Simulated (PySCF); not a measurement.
# Telling isomers of C7H15B apart by NMR

PySCF 2.14 calculation with geometry: PBE0-D3(BJ)/def2-SVP and NMR shieldings at PBE0/pcSseg-1/GIAO; one averaged value for each set of equivalent atoms, single conformer, gas phase, no relativistic terms.

Referencing at the same level of theory: ¹H, ¹³C vs TMS. Where no couplings were computed, multiplicities follow the n + 1 count of equivalent neighbours, and m marks all less simple cases (inequivalent or close neighbours, rings, F or P nearby). Couplings to H on boron are left out. Carbons bonded to boron are broad in practice. Shifts are as computed. Against solution values, carbons near 30 ppm lie about +2 ppm off and those near 130 ppm about +5 ppm. Of 1309 compounds with measured shifts, 239 miss one by over three times the rms of a fit or turn the order of signals round; such compounds aren't used in these exercises.

(1) Tabulate the signals of `C=C(C)CCB(C)C`, `C[C@@H]1BCCC[C@@H]1C`, `CB(C)CC=C(C)C`, `CCCBC1CCC1` and their relative energies.

(2) What is the quickest way to tell C=C(C)CCB(C)C from CB(C)CC=C(C)C?

(3) What is the quickest way to tell C[C@@H]1BCCC[C@@H]1C from CCCBC1CCC1?

(4) What is the quickest way to tell CB(C)CC=C(C)C from CCCBC1CCC1?

Results:

(1) 
| SMILES | carbon types | δC | δH | E rel. (kcal/mol) |
| --- | --- | --- | --- | --- |
| C=C(C)CCB(C)C | 1×C 3×CH2 3×CH3 | 156.5, 118.2, 38.4, 34.2, 24.1, 14.1 | 5.04 (m, 1H), 4.90 (m, 1H), 2.49 (t, 2H), 1.31 (s, 3H), 1.09 (t, 2H), 0.90 (s, 6H) | 5.7 |
| C[C@@H]1BCCC[C@@H]1C | 2×CH 3×CH2 2×CH3 | 34.2, 33.7, 31.4, 28.4, 26.6, 21.9, 5.1 | 7.48 (br, 1H), 1.99 (m, 1H), 1.76 (m, 1H), 1.61 (m, 1H), 1.49 (m, 1H), 1.40 (m, 1H), 1.25 (m, 1H), 1.22 (m, 1H), 1.00 (d, 3H), 0.71 (d, 3H), 0.65 (m, 1H) | 0.0 |
| CB(C)CC=C(C)C | 1×C 1×CH 1×CH2 4×CH3 | 135.7, 132.7, 36.1, 28.1, 18.1, 15.0 | 5.58 (t, 1H), 2.18 (d, 2H), 1.76 (s, 3H), 1.50 (s, 3H), 0.84 (s, 6H) | 1.9 |
| CCCBC1CCC1 | 1×CH 5×CH2 1×CH3 | 40.7, 34.5, 26.8, 23.9, 22.6, 19.2 | 7.40 (br, 1H), 2.11 (m, 1H), 2.08 (m, 1H), 2.02 (m, 2H), 1.92 (m, 2H), 1.66 (m, 2H), 1.65 (m, 1H), 1.29 (m, 2H), 0.85 (t, 3H) | 22.9 |

Energies are electronic energies at PBE0/pcSseg-1 on these geometries, without zero-point or thermal terms, each for the one conformer computed, which needn't be the lowest.

(2) Both give the same number of carbon signals, but DEPT or the intensities differ. The first has a terminal =CH2 carbon at 118.2 ppm, the second an alkene CH at 132.7 ppm. Their most deshielded carbons lie at 156.5 and 135.7 ppm. In the proton spectra the most deshielded non-exchanging signals are 5.04 (m, 1H) and 5.58 (t, 1H).

(3) Count the carbon signals: 7 against 6. The first has a methyl carbon (CH3) at 5.1 ppm, the second an sp3 CH bonded to B at 40.7 ppm. Their most deshielded carbons lie at 34.2 and 40.7 ppm.

(4) Both give the same number of carbon signals, but DEPT or the intensities differ. The first has a fully substituted alkene carbon (C) at 135.7 ppm, the second an sp3 CH bonded to B at 40.7 ppm. In the proton spectra the most deshielded non-exchanging signals are 5.58 (t, 1H) and 7.40 (br, 1H).

Time and hardware: 4 timed runs behind this (PBE0/pcSseg-1 NMR shielding; inputs of 23 atoms) needed 66 s to 2.5 min of wall time each, on one thread of various Arm Neoverse and Intel Xeon processors. The hosts were shared, so the times are rough.
